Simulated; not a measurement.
Exchange energies: the exact (Fock) value of the Kohn-Sham orbitals and density-functional approximations, in hartree. Species: Au50+ [Ar] 3d10 4s1; Rg [Rn] 5f14 6d10 7s1; Rb+ [Kr]; Zn [Ar] 3d10 4s2; He+ 1s1. All-electron calculation, non-relativistic Kohn-Sham, r2SCAN, spin-polarised, spherical densities, point nucleus; meta-GGA in the generalised Kohn-Sham scheme. Program: a radial shooting solver on a logarithmic mesh with Libxc functionals. Every spin shell is full or empty, so the densities are truly spherical. Functionals are evaluated on that one density, not self-consistently.

functional     Au50+        Rg       Rb+        Zn        He+
exact       -239.435  -586.990  -97.7577  -69.4940  -0.622956
LDA          -226.83   -567.59   -92.378   -65.571   -0.53462
B88          -239.09   -587.07   -97.791   -69.789   -0.61811
revPBE       -238.43   -585.25   -97.502   -69.603   -0.61970
RPBE         -238.57   -585.39   -97.568   -69.661   -0.62107
PW86         -238.46   -583.91   -97.746   -69.865   -0.62147
AM05         -227.97   -568.43   -92.805   -65.936   -0.55463
B86b         -238.97   -586.62   -97.786   -69.807   -0.61649
G96          -239.95   -589.59   -98.055   -69.940   -0.62088
TPSS         -238.27   -583.89   -97.620   -69.718   -0.62329
SCAN         -239.52   -586.64   -97.995   -69.837   -0.62329
r2SCAN       -238.87   -585.40   -97.733   -69.665   -0.62329
MS2          -237.55   -582.81   -97.315   -69.462   -0.62341
Tao-Mo       -237.02   -582.00   -97.078   -69.321   -0.62342
TASK         -234.51   -577.46   -95.407   -67.801   -0.62329
MVS          -239.19   -587.06   -97.810   -69.665   -0.62333

Timing: 5 timed runs behind this needed 0.05 to 0.37 s of wall time each (median 0.15 s), on one thread (processor not recorded).
